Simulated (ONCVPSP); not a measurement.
## Varying the ONCV potential for Ra (Z = 88)

Base potential:

ONCVPSP 4.0.1 input, shortened (lines: element, Z, core and valence counts, functional; n l f; lmax; l rc ep ncon nbas qcut; lloc lpopt rc5 dvloc0; l nproj debl; icmod fcfact rcfact), LDA (Perdew-Zunger), scalar-relativistic:

```
  Ra 88.00   13    3        3      upf
    1    0    2.00
    2    0    2.00
    2    1    6.00
    3    0    2.00
    3    1    6.00
    3    2   10.00
    4    0    2.00
    4    1    6.00
    4    2   10.00
    4    3   14.00
    5    0    2.00
    5    1    6.00
    5    2   10.00
    6    0    2.00
    6    1    6.00
    7    0    1.50
    2
    0    2.85    0.00    5   10    3.60
    1    2.85    0.00    3    6    3.70
    2    2.30    0.26    3    6    4.30
    4    5    1.90    0.00
    0    2    3.30
    1    2    2.30
    2    2    0.80
    0    0.00    0.00
```

In the d channel the program set the typed energies aside and used 0.050, 0.850 Ha.

All-electron outer shells of the reference configuration (LDA (Perdew-Zunger), scalar-relativistic, ld1.x):

```tsv
shell	level (eV)	outermost node (bohr)	outermost maximum (bohr)
6s	-37.93	0.86	1.51
6p	-19.42	0.98	1.84
7s	-5.62	1.99	3.90
```

Cutoffs, loose and tight: the cutoffs (Ha) at which the residual kinetic energy of the hardest occupied pseudo-wave falls to 1 and 0.1 mHa per electron. They do not see the model core or the augmentation charge, which bear on the density cutoff. Test errors are all-electron minus pseudo excitation energies from the reference, over the configurations 6s2 6p6 7s2; 6s2 6p6 7s1; 6s2 6p6 7s0; 6s2 6p6 7s0 7p1. A dash means not determined; rows that change the core or the reference have their own tests.

```csv
change,outcome,"cutoff, loose","cutoff, tight",bound ghosts,GHOST(+) flags above zero,largest test error (meV)
base,"generated, projector energies reset by the program",5.1 Ha,9.3 Ha,none,"s, p",+6.7
d: rc 2.02,"generated, projector energies reset by the program",5.1 Ha,9.3 Ha,none,"s, p, d",+6.7
functional PBE,"generated, projector energies reset by the program",5.2 Ha,9.5 Ha,none,"s, p",+7.3
reference 6s2 6p6 7s2,"generated, projector energies reset by the program",5.1 Ha,9.3 Ha,none,"s, p",-4.1
d: nproj 0; local potential the d channel,"generated, projector energies reset by the program",5.1 Ha,9.3 Ha,none,none,+8.0
s: qcut 4.9,"generated, projector energies reset by the program",8.0 Ha,9.5 Ha,none,"s, p",+7.5
```

What comes out with this change to the base: local potential polynomial inside 1.90 bohr (lpopt 5, dvloc0 6 Ha)?

outcome: generated, projector energies reset by the program; cutoff, loose: 5.1 Ha; cutoff, tight: 9.3 Ha; bound ghosts: none; GHOST(+) flags above zero: none; largest test error (meV): +14.

Run times: 7 timed runs behind this needed 3.2 to 4 s of wall time each (median 3.5 s), on one thread (processor not recorded).
